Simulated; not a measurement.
Program: an electronic-structure code.

input.yaml

```yaml
crystal:
  lattice:
    - [8.1, 0.0, 0.0]
    - [0.0, 8.1, 0.0]
    - [0.0, 0.0, 8.1]
  atoms:
    - { symbol: Ti, position: [0.49469435, 0.00504121, 1.84e-05] }
    - { symbol: Al, position: [0.74627673, 0.24928538, -0.0001988] }
    - { symbol: Al, position: [0.74697381, -0.00405445, 0.24615111] }
    - { symbol: Al, position: [-0.00844144, -0.00515215, -0.00017579] }
    - { symbol: Al, position: [0.24723129, 0.2526283, 4.373e-05] }
    - { symbol: Al, position: [0.50522594, 0.50802678, -4.321e-05] }
    - { symbol: Al, position: [0.24989253, 0.00092866, 0.25082283] }
    - { symbol: Al, position: [0.49901698, 0.24985397, 0.25084719] }
    - { symbol: Al, position: [0.75238744, 0.50139394, 0.24970484] }
    - { symbol: Al, position: [0.50025214, -0.0004873, 0.49998702] }
    - { symbol: Al, position: [0.74856827, 0.24850079, 0.49985128] }
    - { symbol: Al, position: [0.74678296, -0.00422458, 0.75354949] }
    - { symbol: Al, position: [-0.00322801, 0.50283766, 8.321e-05] }
    - { symbol: Al, position: [0.25059904, 0.753381, -0.00028498] }
    - { symbol: Al, position: [-0.00118528, 0.2487262, 0.24982743] }
    - { symbol: Al, position: [0.25113389, 0.50099969, 0.24966919] }
    - { symbol: Al, position: [0.50409024, 0.7528944, 0.2460244] }
    - { symbol: Al, position: [-0.00272768, 0.00026818, 0.50012963] }
    - { symbol: Al, position: [0.24985621, 0.2501264, 0.49991052] }
    - { symbol: Al, position: [0.49961774, 0.50267322, 0.49998357] }
    - { symbol: Al, position: [0.75011245, 0.74974308, 0.4998703] }
    - { symbol: Al, position: [0.25002946, 0.00081013, 0.74901928] }
    - { symbol: Al, position: [0.49882396, 0.24993972, 0.74903421] }
    - { symbol: Al, position: [0.75260092, 0.50114696, 0.75000434] }
    - { symbol: Al, position: [-0.00172028, 0.74745292, 0.24951325] }
    - { symbol: Al, position: [0.00230045, 0.49753353, 0.49975721] }
    - { symbol: Al, position: [0.25132131, 0.75105347, 0.49997184] }
    - { symbol: Al, position: [-0.00114938, 0.2488163, 0.74996582] }
    - { symbol: Al, position: [0.25101898, 0.50098803, 0.75002384] }
    - { symbol: Al, position: [0.50447434, 0.75275065, 0.75390745] }
    - { symbol: Al, position: [-0.00186435, 0.7471225, 0.75025283] }
basis:
  ecutwfc: 420.0
kpoints:
  mp_grid: { grid: [3, 3, 3] }
hamiltonian:
  xc: pbe
  pseudopotentials: { kind: paw, paw: { folder: soft_1 } }
scf:
  occupations: { method: gaussian, width: 0.15 }
  lower_state_search: "off"
  max_iter: 81
neb:
  images: 3
  f_tol: 0.05
  max_iterations: 8
  order_check: false
  spring: 50.0
  optimiser: fire
  final_atoms:
    - { symbol: Ti, position: [0.75462471, -0.25462471, 0.0] }
    - { symbol: Al, position: [0.74460267, 0.24283044, 0.0] }
    - { symbol: Al, position: [0.74529647, -0.00243593, 0.24605457] }
    - { symbol: Al, position: [-0.0014056, -0.00276228, 0.0] }
    - { symbol: Al, position: [0.25260882, 0.24739118, 0.0] }
    - { symbol: Al, position: [0.50276228, 0.5014056, 0.0] }
    - { symbol: Al, position: [0.25126255, 0.00290445, 0.2494531] }
    - { symbol: Al, position: [0.49709555, 0.24873745, 0.2494531] }
    - { symbol: Al, position: [0.75042318, 0.50046843, 0.25098653] }
    - { symbol: Al, position: [0.49932636, 0.00067364, 0.5] }
    - { symbol: Al, position: [0.75002448, 0.2478881, 0.5] }
    - { symbol: Al, position: [0.74529647, -0.00243593, 0.75394543] }
    - { symbol: Al, position: [0.00222303, 0.49777697, 0.0] }
    - { symbol: Al, position: [0.25716956, 0.75539733, 0.0] }
    - { symbol: Al, position: [-0.00132427, 0.24937244, 0.24997745] }
    - { symbol: Al, position: [0.25062756, 0.50132427, 0.24997745] }
    - { symbol: Al, position: [0.50243593, 0.75470353, 0.24605457] }
    - { symbol: Al, position: [-0.00168251, -0.00072739, 0.5] }
    - { symbol: Al, position: [0.2473814, 0.2526186, 0.5] }
    - { symbol: Al, position: [0.50072739, 0.50168251, 0.5] }
    - { symbol: Al, position: [0.74914111, 0.75085889, 0.5] }
    - { symbol: Al, position: [0.25126255, 0.00290445, 0.7505469] }
    - { symbol: Al, position: [0.49709555, 0.24873745, 0.7505469] }
    - { symbol: Al, position: [0.75042318, 0.50046843, 0.74901347] }
    - { symbol: Al, position: [-0.00046843, 0.74957682, 0.25098653] }
    - { symbol: Al, position: [-0.00031269, 0.50031269, 0.5] }
    - { symbol: Al, position: [0.2521119, 0.74997552, 0.5] }
    - { symbol: Al, position: [-0.00132427, 0.24937244, 0.75002255] }
    - { symbol: Al, position: [0.25062756, 0.50132427, 0.75002255] }
    - { symbol: Al, position: [0.50243593, 0.75470353, 0.75394543] }
```

Command:

```bash
$ dft run input.yaml --threads 4 --pin off --max-ram 10240MiB --backend cpu --events-out ev --progress --plain --runs-dir out
```

Q: What happens when this is run?

A: The input was rejected before any iteration.

```
Error: invalid value for `neb.final_atoms`: lists 30 atoms but crystal.atoms has 31 — the final endpoint must contain the same atoms in the same order
```

The PBE path search behind this (31 atoms in its input) lasted 0.03 s of wall time on 4 threads of Arm Neoverse V1. The host was shared with other jobs. The program was a development build.
